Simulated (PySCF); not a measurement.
An unknown gives this computed stick spectrum. The calculation used PySCF 2.14.0, density-fitted response routines, TDDFT B3LYP/def2-SVPD, vertical, gas phase, core orbitals frozen in the response. Geometries: GFN2-xTB, one conformer each.

| state | E (eV) | λ (nm) | f |
| --- | --- | --- | --- |
| S1 | 5.31 | 233.6 | 0.0042 |
| S2 | 6.40 | 193.7 | 0.018 |
| S3 | 6.60 | 187.8 | 0.0064 |
| S4 | 6.92 | 179.1 | 0.022 |
| S5 | 7.23 | 171.5 | 0.039 |
| S6 | 7.30 | 169.9 | 0.0073 |
| S7 | 7.44 | 166.7 | 0.032 |
| S8 | 7.69 | 161.2 | 0.0028 |

Orbital energies (eV): HOMO-3 -9.84, HOMO-2 -9.73, HOMO-1 -9.34, HOMO -7.16, LUMO -0.59, LUMO+1 0.21, LUMO+2 0.38.

Question: Which structure fits? All have the formula C2H5F3SSi.
A. `FC(F)(F)[Si@@H](C)S`
B. `FC([C@@H](F)[SiH2]S)F`
C. `FCC(F)(F)[SiH2]S`
D. `FC(F)(F)SC[SiH3]`
E. `CCS[Si](F)(F)F`

Answer: D. Its S1, at 5.31 eV, is the lowest among the candidates; the nearest of the others has S1 at 5.70 eV. S1 is HOMO→LUMO (94%). Löwdin shares by element: HOMO sulfur 66%, carbon 18%, silicon 5%; LUMO sulfur 43%, carbon 20%, silicon 12% (atoms not listed hold the other 24%). At the same level the other candidates give, for their lowest levels:
- `FC(F)[C@@H](F)[SiH2]S`: 5.91 eV (f 0.021); 6.18 eV (f 0.013); 6.57 eV (f 0.005); 6.92 eV (f 0.010); 7.24 eV (f 0.011); T1 5.51 eV; HOMO -7.41, LUMO -0.47 eV
- `C[Si@@H](S)C(F)(F)F`: 5.91 eV (f 0.007); 6.24 eV (f 0.026); 6.83 eV (f 0.004); 7.20 eV (f 0.036); 7.56 eV (f 0.017); T1 5.52 eV; HOMO -7.56, LUMO -0.51 eV
- `CCS[Si](F)(F)F`: 5.70 eV (f 0.002); 6.43 eV (f 0.030); 7.47 eV (f 0.007); 7.55 eV (f 0.012); 7.75 eV (f 0.048); T1 5.29 eV; HOMO -7.73, LUMO -0.75 eV
- `FCC(F)(F)[SiH2]S`: 5.98 eV (f 0.019); 6.22 eV (f 0.004); 6.88 eV (f 0.031); 7.00 eV (f 0.003); 7.28 eV (f 0.009); T1 5.65 eV; HOMO -7.50, LUMO -0.50 eV

The values belong to the conformer `[F:1][C:2]([F:3])([F:4])[S:5][CH2:6][SiH3:7]`: F1–C2–S5–C6 -43°, C2–S5–C6–Si7 -58°.
Triplets come from the Tamm–Dancoff approximation.

Run times: 5 timed runs behind this (TDDFT B3LYP/def2-SVPD; inputs of 12 atoms) needed 31 s to 1.7 min of wall time each (median 74 s), on one thread of various Arm Neoverse and Intel Xeon processors. The hosts were shared with other jobs, which can slow a run.
